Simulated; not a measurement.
One start relaxed at several levels (unnamed code in def2-TZVP; PBE unrestricted, r2SCAN unrestricted, B3LYP (VWN5) unrestricted, PBE0 unrestricted): CrC, multiplicity 1.

```xyz
2

Cr     0.0046     0.0139    -1.0604
C     -0.0046    -0.0139     1.0604
```
Charge 0, spin multiplicity 1.

Bonds are judged by distance (1.2 times the sum of covalent radii, 1.32 for bridging hydrogen, 1.5 where pieces are held stiffly; atoms across a flat four-ring of two O, N, S or halogen bridges, and doubly bridged s-block atoms, are not joined).

The multiplicity alone is fixed; the levels may sit in different spatial states. CCSD(T) was run as well and is left out as doubtful (T1 = 0.098).

```json
[
 {"level": "PBE", "first stationary point": "minimum", "lowering from it (kcal/mol)": "0.0", "final structure": "same bonds", "point group": "C∞v", "C–Cr bonds (Å)": "1.553", "lowest mode (cm⁻¹)": "1074", "rough cost (core-s, shared machine)": "100"},
 {"level": "r2SCAN", "first stationary point": "minimum", "lowering from it (kcal/mol)": "0.0", "final structure": "same bonds", "point group": "C∞v", "C–Cr bonds (Å)": "1.542", "lowest mode (cm⁻¹)": "1091", "rough cost (core-s, shared machine)": "200"},
 {"level": "B3LYP (VWN5)", "first stationary point": "minimum", "lowering from it (kcal/mol)": "0.0", "final structure": "same bonds", "point group": "C∞v", "C–Cr bonds (Å)": "1.530", "lowest mode (cm⁻¹)": "1122", "rough cost (core-s, shared machine)": "200"},
 {"level": "PBE0", "first stationary point": "minimum", "lowering from it (kcal/mol)": "0.0", "final structure": "same bonds", "point group": "C∞v", "C–Cr bonds (Å)": "[?]", "lowest mode (cm⁻¹)": "[?]", "rough cost (core-s, shared machine)": "100"}
]
```

Question: Estimate the withheld PBE0 entries.

Answer: 
- PBE0, C–Cr bonds (Å): 1.517
- PBE0, lowest mode (cm⁻¹): 1161

PBE: At this level the state lies 11.1 kcal/mol above the end found at multiplicity 3, a state with doubts of its own.
PBE: With <S²> = 1.04, this M_S = 0 solution mixes singlet and triplet and is not a pure singlet.
r2SCAN: At this level the state lies 14.3 kcal/mol above the end found at multiplicity 3, a state with doubts of its own.
r2SCAN: With <S²> = 1.06, this M_S = 0 solution mixes singlet and triplet and is not a pure singlet.
B3LYP (VWN5): At this level the state lies 15.2 kcal/mol above the end found at multiplicity 3, a state with doubts of its own.
B3LYP (VWN5), PBE0: With <S²> = 1.00, this M_S = 0 solution mixes singlet and triplet and is not a pure singlet.
PBE0: At this level the state lies 20.1 kcal/mol above the end found at multiplicity 3, a state with doubts of its own.
